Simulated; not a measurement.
A CCSD(T) single point on `CC[N](C)[AlH2]`.

```yaml
crystal:
  periodic: [false, false, false]
  atoms:
    - {symbol: C, position_ang: [0.222419, 1.450086, -1.273269]}
    - {symbol: C, position_ang: [0.239164, -0.035313, -0.990498]}
    - {symbol: N, position_ang: [-0.069954, -0.384919, 0.377684]}
    - {symbol: C, position_ang: [-0.032260, -1.818864, 0.569448]}
    - {symbol: Al, position_ang: [-0.463024, 0.678667, 1.747628]}
    - {symbol: H, position_ang: [0.464703, 1.632936, -2.322159]}
    - {symbol: H, position_ang: [0.953932, 1.983799, -0.661176]}
    - {symbol: H, position_ang: [-0.759847, 1.886060, -1.074095]}
    - {symbol: H, position_ang: [1.228875, -0.441549, -1.253815]}
    - {symbol: H, position_ang: [-0.473359, -0.538792, -1.663361]}
    - {symbol: H, position_ang: [-0.265831, -2.078929, 1.604215]}
    - {symbol: H, position_ang: [-0.757885, -2.330479, -0.078586]}
    - {symbol: H, position_ang: [0.959665, -2.230024, 0.334355]}
    - {symbol: H, position_ang: [-0.748134, -0.076034, 3.111829]}
    - {symbol: H, position_ang: [-0.520363, 2.252455, 1.601100]}
basis:
  gaussian: {orbitals: def2-SVP}
correlation: {method: ccsd_t}
```

```sh
$ dft run in.yaml --threads 4 --pin off --events-out ev --progress --plain
```

The program prints (abridged):

```
Functional definition: HF
1262 factors; integrals over basis functions are off by at most 1.3e-3 eV
mean field evaluation 1: about -11305.5927 eV, gradient 3.4e1 eV
mean field evaluation 2: about -11305.6010 eV, gradient 3.4e1 eV
mean field evaluation 4: about -11308.8854 eV, gradient 4.8e0 eV
mean field evaluation 8: about -11308.9513 eV, gradient 1.3e-4 eV
mean field -11308.95133896 eV, -415.5962962241 hartree, gradient 2.6e-6 eV, S^2 0.000000; 0 other end points of the search recorded, 0 dependent functions left out
9 core orbitals not correlated: weight in the atoms' cores, before any rotation towards them, 1.000 or more for the frozen orbitals, at most 0.000 for the correlated occupied ones
reference -11308.95133896 eV, -415.5962962241 hartree; 15, 15 occupied and 100, 100 virtual orbitals, 1262 factors
second order -18.33762819 eV of doubles, -0.00000000 eV of singles
cycle   1  -19.46370632 eV  change    -1.1e0 eV  update   1.0e-1
cycle   2  -20.02413505 eV  change   -5.6e-1 eV  update   3.1e-2
cycle   3  -20.14203216 eV  change   -1.2e-1 eV  update   1.8e-2
cycle   4  -20.13798424 eV  change    4.0e-3 eV  update   6.5e-3
cycle   5  -20.13799179 eV  change   -7.5e-6 eV  update   3.3e-3
cycle   6  -20.13747951 eV  change    5.1e-4 eV  update   1.0e-3
cycle   7  -20.13710072 eV  change    3.8e-4 eV  update   3.1e-4
cycle   8  -20.13712853 eV  change   -2.8e-5 eV  update   7.8e-5
cycle   9  -20.13713034 eV  change   -1.8e-6 eV  update   2.1e-5
perturbative correction -0.58230419 eV, -0.0213992843 hartree
Total energy: -11329.67077349 eV, -416.3577213991 hartree
```

Run time 6 s (4 threads of a server CPU on a shared host); peak host memory 0.76 GiB.

The correlation energy is -20.719 eV, 2.8 % of it from (T); the T1 diagnostic reads 0.0130.
